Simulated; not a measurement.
Results at the PBE0-D4/def2-TZVP geometry: LUMO energy (PBE0/def2-TZVPP) 0.57 eV; zero-point energy (PBE0-D4/def2-TZVP) 199.7 kJ/mol; size of the dipole moment (ωB97M-V/def2-TZVPP) 2.10 D.

Each molecule was computed in one conformer, which needn't be the lowest.

Which molecule gave them?
A. `ClCC1CO1`
B. `O[SiH](S)CCl`
C. `[SiH2]1SS1`
D. `C/C(Cl)=C\O`

D. The others give `O[SiH](S)CCl`: -0.04, 162.0, 0.97; `[SiH2]1SS1`: -1.69, 53.0, 2.04; `ClCC1CO1`: 0.66, 203.6, 0.51.

Wall times of runs on species here: PBE0-D4/def2-TZVP vibrational analysis (4 runs), 19 s to 3 min each. They ran on 2 to 4 threads of various Arm Neoverse and Intel Xeon processors (where recorded). Some shared hosts; development build.
